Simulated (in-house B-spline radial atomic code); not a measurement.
Inner levels of astatine as electrons are removed. A shift is the extra binding of the orbital against the neutral atom ([Xe] 4f14 5d10 6s2 6p5). The density at the nucleus is averaged over the nuclear charge. Computed with a radial B-spline atomic code at the basis-set limit: Dirac-Hartree-Fock, average of the configuration, finite nuclei.

```tsv
ion	configuration	shift of 2p1/2 (eV)	shift of 3d5/2 (eV)	shift of 2p3/2 (eV)	radius of 2p1/2 (bohr)	radius of 3d5/2 (bohr)	radius of 2p3/2 (bohr)	Σ<r²> (bohr²)	change of density at nucleus (bohr⁻³)
At46+	[Kr] 4d3	2263.51	2192.13	2261.71	0.051998	0.15197	0.06123	2.0083	2863.21
At47+	[Kr] 4d2	2356.69	2276.09	2354.27	0.05199	0.15176	0.061218	1.859	3505.49
At48+	[Kr] 4d1	2451.02	2360.94	2447.97	0.051981	0.15154	0.061206	1.7131	4160.26
At49+	[Ar] 3d10 4s2 4p6	2546.51	2446.7	2542.8	0.051973	0.15132	0.061193	1.5707	4827.56
At50+	[Ar] 3d10 4s2 4p5	2643.19	2532.57	2638.11	0.051964	0.1511	0.061181	1.4309	5112.28
At51+	[Ar] 3d10 4s2 4p4	2740.8	2619.14	2734.32	0.051953	0.15088	0.061167	1.2936	5397.82
At52+	[Ar] 3d10 4s2 4p3	2839.34	2706.41	2831.43	0.051943	0.15066	0.061152	1.1587	5683.81
At53+	[Ar] 3d10 4s2 4p2	2938.82	2794.38	2929.44	0.051931	0.15044	0.061137	1.0262	5970.32
At54+	[Ar] 3d10 4s2 4p1	3039.23	2883.05	3028.34	0.05192	0.15022	0.061122	0.89605	6257.03
At55+	[Ar] 3d10 4s2	?	?	?	?	?	?	?	?
At56+	[Ar] 3d10 4s1	3243.74	3064	3229.84	0.051896	0.14975	0.06109	0.64956	-9606.3
At57+	[Ar] 3d10	3347.78	3156.23	3332.35	0.051883	0.14952	0.061074	0.53286	-26094.1
At58+	[Ar] 3d9	?	?	?	?	?	?	?	?
At59+	[Ar] 3d8	?	?	?	?	?	?	?	?
At60+	[Ar] 3d7	3930.9	3624.03	3907.86	0.051781	0.14655	0.06091	0.44264	-21744.8
At61+	[Ar] 3d6	4129.69	3783.07	4103.94	0.051745	0.14558	0.060853	0.41409	-20243.5
At62+	[Ar] 3d5	4330.69	3943.68	4302.12	0.051708	0.14464	0.060795	0.38626	-18716
```

(1) Fill in the row of At55+.

(2) Fill in the row of At58+.

(3) Fill in the row of At59+.

Answers

(1) shift of 2p1/2 (eV): 3140.57; shift of 3d5/2 (eV): 2972.4; shift of 2p3/2 (eV): 3128.15; radius of 2p1/2 (bohr): 0.051908; radius of 3d5/2 (bohr): 0.14999; radius of 2p3/2 (bohr): 0.061107; Σ<r²> (bohr²): 0.76813; change of density at nucleus (bohr⁻³): 6543.82.

(2) shift of 2p1/2 (eV): 3539.94; shift of 3d5/2 (eV): 3310.6; shift of 2p3/2 (eV): 3522.07; radius of 2p1/2 (bohr): 0.05185; radius of 3d5/2 (bohr): 0.14851; radius of 2p3/2 (bohr): 0.061021; Σ<r²> (bohr²): 0.502; change of density at nucleus (bohr⁻³): -24670.

(3) shift of 2p1/2 (eV): 3734.31; shift of 3d5/2 (eV): 3466.54; shift of 2p3/2 (eV): 3713.9; radius of 2p1/2 (bohr): 0.051816; radius of 3d5/2 (bohr): 0.14752; radius of 2p3/2 (bohr): 0.060966; Σ<r²> (bohr²): 0.47193; change of density at nucleus (bohr⁻³): -23220.3.

Run times: 18 timed runs behind this took 0.44 to 2.1 s of wall time each (median 0.57 s), on one thread (processor not recorded).
